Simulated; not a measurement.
Results of a calculation; reference values are marked as such.
Ionisation of the uranium ion U3+, [Rn] 5f3, to [Rn] 5f2 as the strength of local exchange is varied. Level of theory: scalar-relativistic Kohn-Sham, Slater X-alpha exchange (alpha = 2/3 is LDA exchange), no correlation, spin-polarised, spherical densities, finite nucleus; open shells are filled with parallel spins first (spin-orbit coupling, left out, can overturn this in heavy ions); Fermi nuclear charge, rms radius 5.8571 fm (a radial shooting solver on a logarithmic mesh with Libxc functionals).

| alpha | E(U3+) (hartree) | exchange (hartree) | IE (eV) | -e of the level emptied (eV) | <r> of it (bohr) |
|---|---|---|---|---|---|
| 0.601 | -27892.1332 | -402.8300 | 30.385 | 23.687 (5f) | 1.442 |
| 0.638 | -27917.1415 | -428.0158 | 31.277 | 24.509 (5f) | 1.425 |
| 0.663 | -27934.0518 | -445.0584 | 31.888 | 25.074 (5f) | 1.415 |
| 0.667 | -27936.7584 | -447.7871 | 31.987 | 25.165 (5f) | 1.413 |
| 0.844 | -28056.7898 | -569.0519 | 36.501 | 29.374 (5f) | 1.345 |
| 0.901 | -28095.5538 | -608.3194 | 38.020 | 30.803 (5f) | 1.325 |
| 1.031 | -28184.1626 | -698.2703 | 41.598 | 34.186 (5f) | 1.285 |

NIST Atomic Spectra Database: 37 +/- 1 eV (measured). The Delta-SCF value meets it near alpha = 0.85. Open shells are spherical and high-spin; term and fine-structure splittings are not resolved. Spin-orbit splitting is averaged out at the scalar-relativistic level.

Timing: 14 timed runs behind this took 0.29 to 0.3 s of wall time each (median 0.3 s), on one thread (processor not recorded).
